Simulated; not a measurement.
Ionisation ladder of radium, from Ra XLV to Ra LXVI. Each ion is in the ground configuration listed by NIST, and IE = E(next ion) - E(this ion). All-electron calculation, Dirac Kohn-Sham, PBE, spin-unpolarised, spherical densities, point nucleus; open shells are shared between the two j in proportion to 2j + 1. Program: a radial shooting solver on a logarithmic mesh with Libxc functionals.

species        configuration  E (hartree)  IE, Delta-SCF (eV)  IE, NIST (eV)       kind  error (eV)
Ra XLV              [Kr] 4d8  -23800.8732              2361.6           2338     theory       +23.6
Ra XLVI             [Kr] 4d7  -23714.0878              2429.8           2409     theory       +20.8
Ra XLVII            [Kr] 4d6  -23624.7930              2498.7           2477     theory       +21.7
Ra XLVIII           [Kr] 4d5  -23532.9681              2568.1           2544     theory       +24.1
Ra XLIX             [Kr] 4d4  -23438.5926              2638.0           2662     theory       -24.0
Ra L                [Kr] 4d3  -23341.6462              2708.5           2731     theory       -22.5
Ra LI               [Kr] 4d2  -23242.1093              2779.5           2806     theory       -26.5
Ra LII              [Kr] 4d1  -23139.9628              2851.1           2876     theory       -24.9
Ra LIII                 [Kr]  -23035.1882              3242.6           3155     theory       +87.6
Ra LIV     [Ar] 3d10 4s2 4p5  -22916.0243              3314.3           3224     theory       +90.3
Ra LV      [Ar] 3d10 4s2 4p4  -22794.2252              3386.3           3298     theory       +88.3
Ra LVI     [Ar] 3d10 4s2 4p3  -22669.7822              3458.4           3368     theory       +90.4
Ra LVII    [Ar] 3d10 4s2 4p2  -22542.6890              3530.6           3682     theory      -151.4
Ra LVIII   [Ar] 3d10 4s2 4p1  -22412.9410              3603.0           3762     theory      -159.0
Ra LIX         [Ar] 3d10 4s2  -22280.5349              3981.6           3959     theory       +22.6
Ra LX          [Ar] 3d10 4s1  -22134.2152              4057.0           4040  semi-emp.       +17.0
Ra LXI             [Ar] 3d10  -21985.1216              6630.7           6565     theory       +65.7
Ra LXII             [Ar] 3d9  -21741.4468              6794.2           6718     theory       +76.2
Ra LXIII            [Ar] 3d8  -21491.7637              6959.2           6881     theory       +78.2
Ra LXIV             [Ar] 3d7  -21236.0183              7125.6           7056     theory       +69.6
Ra LXV              [Ar] 3d6  -20974.1574              7293.4           7222     theory       +71.4
Ra LXVI             [Ar] 3d5  -20706.1286              7462.7           7380     theory       +82.7

Reference values: NIST Atomic Spectra Database (exp. = measured, semi-emp. = semi-empirical, theory = theoretical value adopted there). The ionisation energy per charge of the ion left behind rises most, in proportion, at Ra LXI ([Ar] 3d10), from 67.617 to 108.70 eV. Spin polarisation and multiplet splitting are left out, so open shells lie too high by an amount that depends on their filling. Sharing an open shell by 2j + 1 raises it above the true ground level by a part of the spin-orbit splitting, which enters the differences from NIST.

Beside tabulated values, note that spin-unpolarised runs miss the spin-polarisation part of the exchange energy of open shells.

Cost: 23 timed runs behind this needed 0.08 to 0.13 s of wall time each (median 0.1 s), on one thread (processor not recorded).
